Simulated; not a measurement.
Species: Ar I. Configuration: [Ne] 3s1.75 3p6 4p0.25 (fractional occupations, a model configuration). All-electron calculation, non-relativistic Kohn-Sham, PBE, spin-polarised, spherical densities, point nucleus; open shells are filled with parallel spins first. Program: a radial shooting solver on a logarithmic mesh with Libxc functionals.

X-ray form factor f0, the Fourier transform of the density (f0(0) = 18):

sin(theta)/lambda (1/angstrom)  f0 (electrons)
0.05                                    17.319
0.1                                     16.129
0.15                                    14.551
0.2                                     12.910
0.25                                    11.436
0.3                                     10.225
0.4                                      8.561
0.5                                      7.564
0.6                                      6.853
0.8                                      5.610
1                                        4.433
1.25                                     3.232
1.5                                      2.416
2                                        1.609

The calculation behind this needed 0.19 s on one thread (processor not recorded).
